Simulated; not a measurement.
Results of a calculation; reference values are marked as such.
Fl1.25+, configuration [Rn] 5f14 6d10 7p(up 1, down 1) 7s(up 0.75, down 0) (fractional occupations, a model configuration). Code: a radial shooting solver on a logarithmic mesh with Libxc functionals. Model: scalar-relativistic Kohn-Sham, r2SCAN, spin-polarised, spherical densities, finite nucleus; meta-GGA in the generalised Kohn-Sham scheme; Fermi nuclear charge, rms radius 6.1 fm (estimated from 0.836 A^(1/3) + 0.57 fm).

Radial electron density D(r) = 4 pi r^2 rho(r):

```
   r/bohr * D(r) (the largest magnitude, 239, reaches the edge; | marks zero)
 0.001841 |                            *
  0.00216 |                               *
 0.002535 |                                  *
 0.002975 |                                     *
 0.003491 |                                       *
 0.004065 |                                        *
  0.00477 |                                         *
 0.005597 |                                         *
 0.006569 |                                        *
 0.007708 |                                      *
 0.009046 |                                    *
  0.01062 |                                  *
  0.01246 |                                  *
  0.01462 |                                    *
  0.01702 |                                       *
  0.01997 |                                             *
  0.02344 |                                                  *
   0.0275 |                                                      *
  0.03228 |                                                      *
  0.03788 |                                                   *
  0.04445 |                                              *
  0.05216 |                                           *
  0.06121 |                                            *
  0.07126 |                                                 *
  0.08362 |                                                      *
  0.09813 |                                                     *
   0.1152 |                                              *
   0.1351 |                                      *
   0.1586 |                                     *
   0.1861 |                                         *
   0.2184 |                                          *
   0.2563 |                                   *
   0.2984 |                         *
   0.3501 |                  *
   0.4109 |                 *
   0.4822 |                  *
   0.5658 |                *
    0.664 |            *
   0.7792 |        *
   0.9144 |      *
    1.073 |    *
    1.249 |   *
    1.466 |  *
     1.72 | *
    2.019 |*
    2.369 |*
     2.78 *
    3.263 *
    3.829 *
    4.493 *
    5.231 *
    6.138 *
    7.203 *
    8.453 *
```

D(r) has 5 maxima, at r = 0.00492, 0.0300, 0.0884, 0.206, 0.475 bohr, and minima at 0.0118, 0.0539, 0.150, 0.389 bohr, inside which lie 1.77, 10.50, 30.21, 62.57 electrons.

Run time: the run behind this took 0.28 s on one thread (processor not recorded).
